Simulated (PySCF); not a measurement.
Computed vibrations of [Lu(HCS2)]2+

[Lu(HCS2)]2+ (singlet in the valence; each metal's 4f electrons, 14 of them, lie in its core potential, out of spins and levels). PySCF 2.14.0, RKS BP86, Lu lcecp-1-SVP with ECP60, S def2-SVP, C def2-SVP, H def2-SVP; non-relativistic Hamiltonian with scalar-relativistic core potentials where named; density fitting; no spin-orbit coupling. Central differences of gradients.

```xyz
5

Lu    0.0000    0.0000   -0.6303
S     1.5764    0.0000    1.2991
S    -1.5764    0.0000    1.2991
C     0.0000    0.0000    2.0046
H     0.0000    0.0000    3.1226
```

Run from Python with OMP_NUM_THREADS=2. Where DIIS fails, smearing, a level shift and second-order steps follow.
It took 55 s on 2 threads of Arm Neoverse V1, on a shared host.

Q: What are the harmonic wavenumbers and infrared intensities?

A: Modes are labelled in C2v; negative numbers are unstable modes, those under 60 cm⁻¹ near the noise; a finer grid moves soft modes by up to 10 cm⁻¹.
```csv
cm⁻¹,km/mol,symmetry
200,7.0,b1
204,4.5,a1
274,3.3,b2
438,6.4,a1
696,2.5,a1
798,42.9,b1
887,100.3,b2
1174,0.3,b2
2995,150.4,a1
```

Q: Is this a minimum?

A: Yes. Ideal gas at 298.15 K and 1 bar: S = 319.9 J/(mol K), Cp = 71.0 J/(mol K), H − H(0 K) = 15.5 kJ/mol (rigid rotor, harmonic modes, spin degeneracy alone, that of the 4f electrons in the core included).

An lcecp potential fixes the number of 4f electrons, so in runs with it no electron can move into or out of that shell.
